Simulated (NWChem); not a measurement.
```json
[
 {"": "A", "SMILES": "C[SiH](C)C", "formula": "C3H10Si", "geometry optimised at": "PBE0/def2-SVP"},
 {"": "B", "SMILES": "FS(F)(F)F", "formula": "SF4", "geometry optimised at": "PBE0/def2-SVP"},
 {"": "C", "SMILES": "[SiH2](Br)Br", "formula": "SiH2Br2", "geometry optimised at": "PBE0/def2-SVP"},
 {"": "D", "SMILES": "ClC(Br)(Br)Br", "formula": "CBr3Cl", "geometry optimised at": "PBE0/def2-SVP"}
]
```

Rank by dipole moment, lowest first, as NWChem gives it at CAM-B3LYP/def2-TZVPD.

D (0.10 D), A (0.55 D), B (0.83 D), C (1.17 D)
